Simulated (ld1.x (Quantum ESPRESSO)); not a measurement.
# LDA (PZ) RRKJ dataset for niobium (Nb), scalar-relativistic all-electron reference.

| Item | Value |
| --- | --- |
| Element | Nb (Z = 41) |
| Generator | ld1.x (Quantum ESPRESSO) 7.5 |
| Type | norm-conserving RRKJ (Kleinman–Bylander form) |
| Functional | LDA (PZ) |
| Relativity | scalar-relativistic |
| Frozen core | [Ar] 3d10 |
| Valence charge | 13 |
| Reference configuration | 4s2 4p6 4d4 5s0.5 5p0.5 |
| Partial waves | 4p (bound): rc 1.85 bohr; 4d (bound): rc 2.70 bohr; 4s (bound): rc 1.30 bohr |
| Local potential | the s channel |
| Core correction | none |

Occupied shells without a wave of their own: 5p, 5s. They enter only through the test configuration that unscreens the potential.

All-electron outer shells of the reference configuration (LDA (PZ), scalar-relativistic, ld1.x):

```json
{"shell": "3p", "level (eV)": "-347.11", "outermost node (bohr)": "0.17", "outermost maximum (bohr)": "0.39"}
{"shell": "3d", "level (eV)": "-197.23", "outermost node (bohr)": "–", "outermost maximum (bohr)": "0.33"}
{"shell": "4s", "level (eV)": "-59.10", "outermost node (bohr)": "0.53", "outermost maximum (bohr)": "1.02"}
{"shell": "4p", "level (eV)": "-35.25", "outermost node (bohr)": "0.54", "outermost maximum (bohr)": "1.12"}
{"shell": "5s", "level (eV)": "-4.64", "outermost node (bohr)": "1.40", "outermost maximum (bohr)": "3.04"}
{"shell": "4d", "level (eV)": "-3.80", "outermost node (bohr)": "0.55", "outermost maximum (bohr)": "1.51"}
{"shell": "5p", "level (eV)": "-1.59", "outermost node (bohr)": "1.62", "outermost maximum (bohr)": "4.15"}
```

**Question.** Estimate the cutoffs (Ry, on a coarse ladder) from which the occupation-weighted sum of valence levels, in a spherical-Bessel basis at the reference potential, stays within 10 and 1 mRy of its value at 400 Ry.

**Answer.** 80 Ry and 140 Ry.

**Question.** Does the potential have ghost states?

**Answer.** No extra level below or beside the all-electron valence levels (p, d, s, f tested).

**Question.** Which valence shell sets the plane-wave cutoff?

**Answer.** 4s: its level needs 120 Ry to come within 1 mRy, against 70 Ry for 5s.

**Question.** Tests: 4s2 4p6 4d4 5s1 5p0; 4s2 4p6 4d4 5s0 5p0; 4s2 4p6 4d3 5s0 5p0; 4s1 4p6 4d4 5s1 5p0; 4s2 4p6 4d5 5s0 5p0; 4s2 4p5 4d4 5s1 5p0; 4s2 4p6 4d4 5s0 5p1. Which has the largest error in its energy relative to the reference configuration, and how large is it?

**Answer.** 4s2 4p6 4d3 5s0 5p0, with -175 meV (all-electron minus pseudo) on +19.69 eV.

Timing: the calculation behind this needed 2.8 s on one thread (processor not recorded).
